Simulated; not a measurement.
Compare A (`C[CH]1[S][GeH2]1`) with its isomer B (`S/C=[CH]\[GeH3]`).

Calculated with an electronic-structure code (gas phase, PBE0-D4/def2-TZVP geometries, no zero-point term in ΔE). CCSD(T)/CBS adds triple-zeta CCSD(T) − MP2 to the extrapolated MP2 energy (def2 sets, frozen cores). Functionals use def2-TZVPP. B3LYP here is the variant with VWN-RPA as its local correlation; programs differ in this. For Ge outer-core shells are correlated without core-valence functions, which leaves a few kJ/mol of doubt a bond. Scalar relativity is left out up to krypton. Each species was taken in one conformer, which may not be the lowest.

A:

Z-matrix (Å, degrees):
```
C
C 1 1.504
H 1 1.094 2 110.7
H 1 1.094 2 110.6 3 119.7
H 1 1.092 2 111.4 3 -119.7
S 2 1.855 1 116.4 3 69.0
Ge 2 1.934 1 122.0 3 151.8
H 2 1.087 1 114.3 3 -62.7
H 7 1.528 2 118.6 1 -7.1
H 7 1.528 2 121.1 1 148.4
```

B:

```xyz
10

S    -1.708   -0.005    1.222
C    -0.448   -1.052    0.609
C     0.528   -0.644   -0.201
Ge    0.761    1.164   -0.860
H    -2.360   -0.941    1.926
H    -0.512   -2.085    0.938
H     1.252   -1.392   -0.512
H     0.742    2.168    0.306
H    -0.366    1.537   -1.838
H     2.111    1.250   -1.589
```

Problem. Which is lower in electronic energy at CCSD(T)/CBS, and by how much? (An estimate is asked.)

Solution. Computed: A, by 71.3 kJ/mol.

Problem. Give E(B) − E(A) in kJ/mol with B3LYP, B2PLYP, MP2/def2-TZVPP, CCSD/def2-TZVPP, CCSD(T)/def2-TZVPP, PBE0-D4, B3LYP-D4. (Estimate.)

Solution. The calculation gave: B3LYP 54.8, B2PLYP 62.3, MP2/def2-TZVPP 78.1, CCSD/def2-TZVPP 62.3, CCSD(T)/def2-TZVPP 64.3, PBE0-D4 76.6, B3LYP-D4 55.0. None reverses the order clearly.

Largest T1 diagnostic: 0.012.

In def2-TZVPP, CCSD(T) changes the Hartree–Fock value by +18.7 kJ/mol (the triples alone add +2.0 kJ/mol) and MP2 changes it by +32.5 kJ/mol. From PBE to PBE0 (25 % exact exchange), in def2-TZVPP and without D4, E(B) − E(A) moves by +5.7 kJ/mol.

Wall times of runs on species here (10 atoms): PBE0-D4/def2-TZVPP single point (2 runs), 2.5 to 3.3 s each; B3LYP-D4/def2-TZVPP single point (2 runs), 3.6 to 5.5 s each; PBE0-D4/def2-TZVP relaxation (2 runs), 25 to 29 s each; CCSD(T)/def2-TZVPP single point (2 runs), 71 s to 2.4 min each; PBE0-D4/def2-TZVP vibrational analysis, 1.8 min. They ran on 4 threads of Arm Neoverse V1 or Intel Xeon at 2.8 GHz. The hosts were shared, so the times are rough. The program was a development build.
